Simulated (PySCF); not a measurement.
**Relaxation of septet CfI₂**

All numbers come from PySCF, UPBE0, basis Cf Stuttgart RSC 1997 with ECP60, I def2-SVP with ECP28 (scalar-relativistic core potentials, no spin–orbit coupling, density fitting). A (50,194) grid was used.

A hand-made linear start, of D∞h symmetry, held to at least that symmetry:

```xyz
3
charge 0 multiplicity 7, angstrom
Cf    0.0000    0.0000    0.0000
I     0.0000    0.0000    3.0100
I     0.0000    0.0000   -3.0100
```

**Question.** What does it relax to?

**Answer.** It ends at D∞h with Cf–I 2.850 Å (×2); I–Cf–I 180.0°. No frequency check is given, so it may be a saddle point.

**Question.** How much energy is released, and in how many steps?

**Answer.** 19.2 kJ/mol in 4 steps.

Open d and f shells are described by one determinant, and the ground state may have another occupation or spin. The pruned grid is coarse for the open f shell: energies are uncertain by about 2 kJ/mol and soft modes are noisy. With an element this heavy the missing spin–orbit coupling can shift these numbers.

The relaxation took about 11 core-minutes on a shared host.
